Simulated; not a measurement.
All-electron atom: Np I in [Rn] 5f4 6d1 7s2. Method: scalar-relativistic Kohn-Sham, r2SCAN, spin-polarised, spherical densities, finite nucleus; open shells are filled with parallel spins first (spin-orbit coupling, left out, can overturn this in heavy ions); meta-GGA in the generalised Kohn-Sham scheme; Fermi nuclear charge, rms radius 5.7436 fm; computed with a radial shooting solver on a logarithmic mesh with Libxc functionals.

Unscreened Slater integrals over Kohn-Sham orbitals (hartree). They are taken over the spin-up orbitals.

| integral | value |
|---|---|
| F0(6d,6d) | 0.29335 |
| F2(6d,6d) | 0.14864 |
| F4(6d,6d) | 0.096709 |
| F0(6d,7s) | 0.25203 |
| G2(6d,7s) | 0.099146 |
| F0(6d,5f) | 0.37088 |
| F2(6d,5f) | 0.11928 |
| F4(6d,5f) | 0.063682 |
| G1(6d,5f) | 0.076794 |
| G3(6d,5f) | 0.054765 |
| G5(6d,5f) | 0.040499 |
| F0(6d,6p) | 0.35819 |
| F2(6d,6p) | 0.15651 |
| G1(6d,6p) | 0.16229 |
| G3(6d,6p) | 0.10088 |
| F0(7s,7s) | 0.22976 |
| F0(7s,5f) | 0.28996 |
| G3(7s,5f) | 0.019205 |
| F0(7s,6p) | 0.28328 |
| G1(7s,6p) | 0.026201 |
| F0(5f,5f) | 0.66008 |
| F2(5f,5f) | 0.32210 |
| F4(5f,5f) | 0.20805 |
| F6(5f,5f) | 0.15190 |
| F0(5f,6p) | 0.55720 |
| F2(5f,6p) | 0.25495 |
| G2(5f,6p) | 0.18140 |
| G4(5f,6p) | 0.13158 |
| F0(6p,6p) | 0.50730 |
| F2(6p,6p) | 0.27658 |

Derived for the open shells (J is the average intra-shell exchange parameter used in DFT+U). 5f: F4/F2 = 0.646, F6/F2 = 0.472, J = (286 F2 + 195 F4 + 250 F6)/6435 = 0.02652 hartree. 6d: Racah B = F2/49 - 5 F4/441 = 0.001937 hartree, C = 35 F4/441 = 0.007675 hartree, C/B = 3.96, F4/F2 = 0.651, J = (F2 + F4)/14 = 0.01752 hartree.

Run time: the run behind this needed 0.41 s on one thread (processor not recorded).
